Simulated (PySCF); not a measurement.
A series of related molecules.

All values: PBE0/pcSseg-1 (PySCF) at GFN2-xTB geometries, gas phase, one conformer each.

(1) Rank by the lowest Hirshfeld charge on any atom, highest value first.
A. `CC(=O)O[SiH2]CC1CC1`
B. `[SiH3]N[SiH2]CC1CC1`
C. `COC[SiH2]CC1CC1`
D. `[SiH3]N([SiH3])[SiH2]CC1CC1`

(2) Rank by HOMO–LUMO gap, lowest first.
A. `COC[SiH2]CC1CC1`
B. `c1ccn([SiH2]CC2CC2)c1`
C. `C(=O)(O[SiH2]CC1CC1)C`
D. `[SiH3]N[SiH2]CC1CC1`
E. `C1CC1C[SiH2]N([SiH3])[SiH3]`

(3) Rank by the highest IAO charge on any atom, highest value first.
A. `COC[SiH2]CC1CC1`
B. `[SiH3]N[SiH2]CC1CC1`
C. `[SiH3]N([SiH3])[SiH2]CC1CC1`
D. `CC(=O)O[SiH2]CC1CC1`
E. `CC[SiH2]CC1CC1`
F. `C1CC1C[SiH2]S`

Results:

(1) C (-0.153 e), A (-0.257 e), B (-0.335 e), D (-0.349 e).

(2) B (6.86 eV), E (7.15 eV), D (7.60 eV), C (8.05 eV), A (8.72 eV).

(3) D (+0.990 e), B (+0.900 e), C (+0.884 e), A (+0.770 e), E (+0.754 e), F (+0.705 e).

All values together:

```csv
SMILES,formula,μ (D),HOMO (eV),LUMO (eV),lowest IAO charge (e),highest IAO charge (e),lowest Hirshfeld charge (e),highest Hirshfeld charge (e)
[SiH3]N([SiH3])[SiH2]CC1CC1,C4H15NSi3,0.59,-7.13,0.01,-1.039 (N),+0.884 (Si),-0.349 (N),+0.367 (Si)
c1ccn([SiH2]CC2CC2)c1,C8H13NSi,1.78,-6.13,0.73,-0.544 (C),+0.889 (Si),-0.157 (C),+0.401 (Si)
COC[SiH2]CC1CC1,C6H14OSi,1.18,-7.43,1.28,-0.529 (C),+0.770 (Si),-0.153 (C),+0.339 (Si)
CC(=O)O[SiH2]CC1CC1,C6H12O2Si,2.39,-7.80,0.25,-0.592 (O),+0.990 (Si),-0.257 (O),+0.399 (Si)
CC[SiH2]CC1CC1,C6H14Si,0.62,-7.48,1.15,-0.532 (C),+0.754 (Si),-0.156 (C),+0.340 (Si)
S[SiH2]CC1CC1,C4H10SSi,2.39,-7.14,0.49,-0.534 (C),+0.705 (Si),-0.162 (S),+0.322 (Si)
[SiH3]N[SiH2]CC1CC1,C4H13NSi2,0.25,-7.15,0.45,-0.944 (N),+0.900 (Si),-0.335 (N),+0.370 (Si)
```

Conformers: `[SiH3:1][N:2]([SiH3:3])[SiH2:4][CH2:5][CH:6]1[CH2:7][CH2:8]1` with Si1–N2–Si4–C5 -59°, N2–Si4–C5–C6 177°, Si4–C5–C6–C7 153°; `[cH:1]1[cH:2][cH:3][n:4]([SiH2:5][CH2:6][CH:7]2[CH2:8][CH2:9]2)[cH:10]1` with C3–N4–Si5–C6 -82°, N4–Si5–C6–C7 -60°, Si5–C6–C7–C8 150°; `[CH3:1][O:2][CH2:3][SiH2:4][CH2:5][CH:6]1[CH2:7][CH2:8]1` with C1–O2–C3–Si4 178°, O2–C3–Si4–C5 56°, C3–Si4–C5–C6 59°, Si4–C5–C6–C7 -153°; `[CH3:1][C:2](=[O:3])[O:4][SiH2:5][CH2:6][CH:7]1[CH2:8][CH2:9]1` with C1–C2–O4–Si5 -179°, C2–O4–Si5–C6 -179°, O4–Si5–C6–C7 -178°, Si5–C6–C7–C8 83°; `[CH3:1][CH2:2][SiH2:3][CH2:4][CH:5]1[CH2:6][CH2:7]1` with C1–C2–Si3–C4 173°, C2–Si3–C4–C5 70°, Si3–C4–C5–C6 83°; `[SH:1][SiH2:2][CH2:3][CH:4]1[CH2:5][CH2:6]1` with H–S1–Si2–C3 35°, S1–Si2–C3–C4 180°, Si2–C3–C4–C5 -150°; `[SiH3:1][NH:2][SiH2:3][CH2:4][CH:5]1[CH2:6][CH2:7]1` with Si1–N2–Si3–C4 -31°, N2–Si3–C4–C5 -178°, Si3–C4–C5–C6 153°.

Timing: 7 timed runs behind this (PBE0/pcSseg-1 NMR shielding; inputs of 16 to 23 atoms) took 31 s to 1.8 min of wall time each (median 68 s), on one thread of various AMD EPYC, Arm Neoverse and Intel Xeon processors. The hosts were shared with other jobs, which can slow a run.
